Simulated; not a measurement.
System: C6H12N (charge 0, doublet). It need not be the lowest isomer of its formula. SMILES: [NH]C1CCCCC1
Structure (B3LYP-D3(BJ)/def2-TZVP minimum search):
```xyz
19

C     -1.8222     0.2431     0.1082
C     -1.2221    -1.1627     0.1528
C      0.2280    -1.1402     0.6385
C      1.0947    -0.2093    -0.2335
C      0.4890     1.2089    -0.2435
C     -0.9609     1.1885    -0.7300
N      2.4634    -0.1975     0.2029
H     -1.8968     0.6346     1.1289
H     -2.8397     0.2073    -0.2881
H     -1.8174    -1.8099     0.8013
H     -1.2594    -1.6051    -0.8483
H      0.6541    -2.1450     0.6306
H      0.2655    -0.7823     1.6739
H      1.0765    -0.5928    -1.2604
H      0.5316     1.6130     0.7746
H      1.0990     1.8593    -0.8729
H     -0.9845     0.8687    -1.7771
H     -1.3719     2.2006    -0.7045
H      2.4608     0.1642     1.1656
```
Charge 0, spin multiplicity 2.

Parts of the frozen-core correlation energy in 6-31G* (hartree). Frozen orbitals: 7; correlated occupied orbitals by spin: 21 and 20; virtual: 101 and 102. Open shells are spin-unrestricted. No spin-orbit coupling. Non-relativistic.

```tsv
term	value
reference (HF)	-288.61041
MP2 opposite-spin	[?]
MP2 same-spin	[?]
CCSD correlation	-0.99238
(T)	[?]
T1 diagnostic	0.011
largest doubles amplitude	0.011
<S^2> of the reference	0.760
```

Fill in the missing entries.


- MP2 opposite-spin, value: -0.68870
- MP2 same-spin, value: -0.22451
- (T), value: -0.03110
